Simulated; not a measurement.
Values are calculated unless marked as measured or tabulated.
Charge is removed step by step from the 3s down level of Fl, starting from [Ne] 3s(up 1, down 1) 3p6 3d10 4s2 4p6 4d10 4f14 5s2 5p6 5d10 5f14 6s2 6p6 6d10 7s2 7p2. Code: a radial shooting solver on a logarithmic mesh with Libxc functionals. Model: non-relativistic Kohn-Sham, PBE, spin-polarised, spherical densities, point nucleus; open shells are filled with parallel spins first (spin-orbit coupling, left out, can overturn this in heavy ions); relativity is left out, which matters for an element this heavy.

removed (e),E - E(0) (eV),eigenvalue (eV),E minus straight line (eV)
0,0.000,-7709.2,0.000
0.1,771.39,-7718.7,-4.319
0.2,1543.7,-7728.2,-7.684
0.3,2317.0,-7737.8,-10.093
0.4,3091.3,-7747.4,-11.544
0.5,3866.5,-7757.0,-12.034
0.6,4642.7,-7766.7,-11.561
0.7,5419.9,-7776.3,-10.124
0.8,6198.0,-7786.0,-7.719
0.9,6977.0,-7795.7,-4.345
1,7757.1,-7805.4,0.000

Removing the whole electron costs 7757.1 eV by Delta-SCF, against 7709.2 eV from minus the eigenvalue at the starting occupation. Slater's transition state (half an electron removed) gives 7757.0 eV. Integrating minus the eigenvalue over the occupation (Janak's theorem) gives 7757.1 eV. The mean slope of the eigenvalue, de/dn, is 96.3 eV per electron.

Cost: 11 timed runs behind this took 0.25 to 0.26 s of wall time each (median 0.26 s), on one thread of Arm Neoverse V2. The hosts were shared, so the times are rough.
